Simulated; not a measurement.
Consider the ligand exchange at a Zn–S bond: `[SH][Zn][Cl]` + HBr → `[Cl][Zn][Br]` + H₂S.

Program: an electronic-structure code. Geometries: PBE0-D4/def2-TZVP. ΔE: electronic, gas phase. CCSD(T)/CBS adds triple-zeta CCSD(T) − MP2 to the extrapolated MP2 energy (def2 sets, frozen cores). This one scheme is used for every species. DFT in def2-TZVPP. B3LYP here is the variant with VWN-RPA as its local correlation; programs differ in this. HSE06 is defined as in plane-wave codes. For Br outer-core shells are correlated without core-valence functions, which leaves a few kJ/mol of doubt a bond. Scalar relativity is left out up to krypton. One conformer a species, not always the lowest.

Task: Is it downhill or uphill in electronic energy at CCSD(T)/CBS, and by how much? (Best estimate.)

Result: the program gave: Downhill: ΔE = -12.5 kcal/mol.

Task: What do these levels give: PBE0-D4, B3LYP-D4, r2SCAN0-D4, HSE06-D4, ωB97M-V, r2SCANh, HSE06, BHLYP, LC-ωPBE, HF/def2-SVP, CCSD/def2-SVP, HF/CBS(def2)? (An estimate is asked.)

Result: the program gave: PBE0-D4 -11.5, B3LYP-D4 -11.7, r2SCAN0-D4 -12.3, HSE06-D4 -11.5, ωB97M-V -12.0, r2SCANh -11.7, HSE06 -11.6, BHLYP -13.7, LC-ωPBE -11.8, HF/def2-SVP -17.0, CCSD/def2-SVP -14.9, HF/CBS(def2) -17.0 kcal/mol.

Largest T1 diagnostic among the species: 0.014.

From PBE to PBE0 (25 % exact exchange), in def2-TZVPP and without D4, ΔE moves by −1.5 kcal/mol. In def2-TZVPP, CCSD(T) changes the Hartree–Fock value by +5.0 kcal/mol (the triples alone add +0.7 kcal/mol) and MP2 by +5.4 kcal/mol.

Wall-clock times of runs on species here (2 to 4 atoms): CCSD(T)/def2-SVP single point (2 runs), 0.15 to 0.45 s each on 2 threads; PBE0-D4/def2-TZVP vibrational analysis (4 runs), 2.9 to 23 s each on 2 to 4 threads. They ran on AMD EPYC 7R13 or Arm Neoverse V2 (where recorded). Some hosts were shared with other jobs. The program was a development build.
